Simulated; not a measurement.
## Nudged elastic band run: AlH9N2O

Input:

```yaml
crystal:
  periodic: [false, false, false]
  atoms:
    - { symbol: Al, position_ang: [-1.482951, -0.338531, -0.724545] }
    - { symbol: "N", position_ang: [0.356182, -1.160173, -0.613162] }
    - { symbol: H, position_ang: [-1.655553, -0.020999, -2.291508] }
    - { symbol: H, position_ang: [-2.435542, -1.453394, -0.064564] }
    - { symbol: H, position_ang: [0.594452, 1.175699, 0.941628] }
    - { symbol: O, position_ang: [-1.147762, 1.067213, 0.30251] }
    - { symbol: H, position_ang: [0.97287, -0.532481, -0.018323] }
    - { symbol: "N", position_ang: [1.550271, 0.786519, 1.009394] }
    - { symbol: H, position_ang: [0.794392, -1.261109, -1.528864] }
    - { symbol: H, position_ang: [0.340127, -2.085643, -0.184436] }
    - { symbol: H, position_ang: [-1.850108, 1.686533, 0.511601] }
    - { symbol: H, position_ang: [2.200961, 1.490218, 0.664726] }
    - { symbol: H, position_ang: [1.762661, 0.646148, 1.995543] }
basis:
  gaussian: { orbitals: def2-SVP }
hamiltonian:
  xc: pbe0
  dispersion: d4
neb:
  order_check: false
  images: 2
  f_tol: 0.05
  max_iterations: 60
  climbing: false
  final_atoms:
    - { symbol: Al, position_ang: [-1.53900853, -0.36949932, -0.73389285] }
    - { symbol: "N", position_ang: [0.36364948, -1.09433205, -0.599745] }
    - { symbol: H, position_ang: [-1.72520635, -0.13814001, -2.31093502] }
    - { symbol: H, position_ang: [-2.40593292, -1.50745036, -0.00907098] }
    - { symbol: H, position_ang: [0.59136468, 1.23645055, 0.97909514] }
    - { symbol: O, position_ang: [-1.1510969, 1.05462288, 0.22755278] }
    - { symbol: H, position_ang: [0.8774637, -0.43808363, 0.01493092] }
    - { symbol: "N", position_ang: [1.5661868, 1.14743485, 1.28956856] }
    - { symbol: H, position_ang: [0.83953412, -1.12271738, -1.50175791] }
    - { symbol: H, position_ang: [0.42174503, -2.02578108, -0.18797739] }
    - { symbol: H, position_ang: [-1.78779488, 1.73752368, 0.44502057] }
    - { symbol: H, position_ang: [2.22774681, 1.19290022, 0.523172] }
    - { symbol: H, position_ang: [1.72134897, 0.32707163, 1.86403918] }
  initial_path:
    images:
      - { positions_ang: [[-1.482951, -0.338531, -0.724545], [0.356182, -1.160173, -0.613162], [-1.655553, -0.020999, -2.291508], [-2.435542, -1.453394, -0.064564], [0.594452, 1.175699, 0.941628], [-1.147762, 1.067213, 0.30251], [0.97287, -0.532481, -0.018323], [1.550271, 0.786519, 1.009394], [0.794392, -1.261109, -1.528864], [0.340127, -2.085643, -0.184436], [-1.850108, 1.686533, 0.511601], [2.200961, 1.490218, 0.664726], [1.762661, 0.646148, 1.995543]] }
      - { positions_ang: [[-1.53998292, -0.4536132, -0.78596636], [0.47801468, -1.21499979, -0.63346822], [-1.83726881, -0.06179146, -2.26532399], [-2.5174358, -1.39530349, -0.02036099], [0.30448182, 1.15462343, 0.80647372], [-1.07873637, 1.20167972, 0.31539826], [1.0631808, -0.4085667, 0.11325223], [1.44984798, 0.72843968, 0.97934153], [0.97330936, -1.22629811, -1.51720109], [0.56259285, -2.13493206, -0.21771692], [-1.62406996, 1.89752504, 0.64276473], [2.13947005, 1.37718635, 0.62806946], [1.62659633, 0.53605059, 1.95473766]] }
      - { positions_ang: [[-1.55866877, -0.46393597, -0.78908231], [0.48050384, -1.1930528, -0.62899589], [-1.86048659, -0.10083847, -2.27179967], [-2.5075661, -1.41332228, -0.00186332], [0.30345271, 1.17487395, 0.81896277], [-1.07984801, 1.19748302, 0.29041252], [1.0313787, -0.37710091, 0.12433687], [1.45515325, 0.84874497, 1.07273305], [0.98835673, -1.18016757, -1.50816573], [0.58979886, -2.11497809, -0.21889738], [-1.60329892, 1.91452193, 0.62057126], [2.14839865, 1.27808043, 0.58088479], [1.61282565, 0.4296918, 1.91090305]] }
      - { positions_ang: [[-1.53900853, -0.36949932, -0.73389285], [0.36364948, -1.09433205, -0.599745], [-1.72520635, -0.13814001, -2.31093502], [-2.40593292, -1.50745036, -0.00907098], [0.59136468, 1.23645055, 0.97909514], [-1.1510969, 1.05462288, 0.22755278], [0.8774637, -0.43808363, 0.01493092], [1.5661868, 1.14743485, 1.28956856], [0.83953412, -1.12271738, -1.50175791], [0.42174503, -2.02578108, -0.18797739], [-1.78779488, 1.73752368, 0.44502057], [2.22774681, 1.19290022, 0.523172], [1.72134897, 0.32707163, 1.86403918]] }
```

Launched with:

```bash
$ dft run input.yaml --threads 2 --pin off --max-ram 3072MiB --backend cpu --events-out ev --progress --plain --runs-dir out
```

Output, in part (warnings, iteration lines, the closing report on the highest movable image, with atoms numbered from 0):

```
NEB end point (image 0): max|allowed force component| = 1.818e-2 eV/Å (the criterion of neb.relax_end_points is 1.000e-2)
NEB end point (image 3): max|allowed force component| = 1.258e-2 eV/Å (the criterion of neb.relax_end_points is 1.000e-2)
NEB iter   1: max|band force component| = 6.142e0 eV/Å  barrier→ = 1.6324 eV  barrier← = 1.2325 eV  Δτ_max = 0.2000 Å  (97 SCF iters)
NEB iter   2: max|band force component| = 2.982e0 eV/Å  barrier→ = 0.8200 eV  barrier← = 0.4200 eV  Δτ_max = 0.2000 Å  (53 SCF iters)
NEB iter   3: max|band force component| = 1.736e0 eV/Å  barrier→ = 0.4000 eV  barrier← = 0.0000 eV  Δτ_max = 0.1516 Å  (54 SCF iters)
NEB iter   4: max|band force component| = 8.662e-1 eV/Å  barrier→ = 0.4000 eV  barrier← = 0.0000 eV  Δτ_max = 0.1269 Å  (55 SCF iters)
NEB iter   5: max|band force component| = 5.905e-1 eV/Å  barrier→ = 0.4000 eV  barrier← = 0.0000 eV  Δτ_max = 0.0538 Å  (55 SCF iters)
NEB iter   6: max|band force component| = 1.696e-1 eV/Å  barrier→ = 0.4000 eV  barrier← = 0.0000 eV  Δτ_max = 0.0146 Å  (54 SCF iters)
NEB iter   7: max|band force component| = 9.929e-2 eV/Å  barrier→ = 0.4000 eV  barrier← = 0.0000 eV  Δτ_max = 0.0147 Å  (55 SCF iters)
NEB iter   8: max|band force component| = 3.324e-2 eV/Å  barrier→ = 0.4000 eV  barrier← = 0.0000 eV  Δτ_max = 0.0000 Å  (99 SCF iters)
Total energy: -11758.13984526 eV, -432.1036693600 hartree
Atom 0 at    -1.539009    -0.369499    -0.733893 Å, force    -0.003694     0.010280     0.007532 eV/Å
Atom 1 at     0.363649    -1.094332    -0.599745 Å, force     0.005639    -0.000214    -0.009254 eV/Å
Atom 2 at    -1.725206    -0.138140    -2.310935 Å, force     0.004150    -0.003309     0.005530 eV/Å
Atom 3 at    -2.405933    -1.507450    -0.009071 Å, force    -0.005589    -0.005821     0.001267 eV/Å
Atom 4 at     0.591365     1.236451     0.979095 Å, force    -0.003176    -0.001054     0.006336 eV/Å
Atom 5 at    -1.151097     1.054623     0.227553 Å, force     0.000958    -0.002032     0.000187 eV/Å
Atom 6 at     0.877464    -0.438084     0.014931 Å, force    -0.000880     0.007942    -0.010199 eV/Å
Atom 7 at     1.566187     1.147435     1.289569 Å, force     0.000837     0.003317    -0.005245 eV/Å
Atom 8 at     0.839534    -1.122717    -1.501758 Å, force     0.009729    -0.000041     0.006498 eV/Å
Atom 9 at     0.421745    -2.025781    -0.187977 Å, force    -0.012575    -0.003563    -0.001920 eV/Å
Atom 10 at    -1.787795     1.737524     0.445021 Å, force     0.002789    -0.004900    -0.004256 eV/Å
Atom 11 at     2.227747     1.192900     0.523172 Å, force     0.002576    -0.000343    -0.000505 eV/Å
Atom 12 at     1.721349     0.327072     1.864039 Å, force    -0.000763    -0.000263     0.004028 eV/Å
Dipole moment:     0.722008    -0.420134    -0.051776 e Å
```

It converged. The highest image is an end point: on this band no image between the ends rises above it. So few images can step over the top or miss a turn of the path.

Final band:

```tsv
image	path coordinate (Å)	energy (eV)
0	0.00	0.00
1	0.31	0.02
2	0.62	0.31
3	0.93	0.40
```

Run time: 26 s on 2 threads of Intel(R) Xeon(R) 6975P-C (Granite Rapids), with other jobs on the host, peak memory 0.24 GiB.
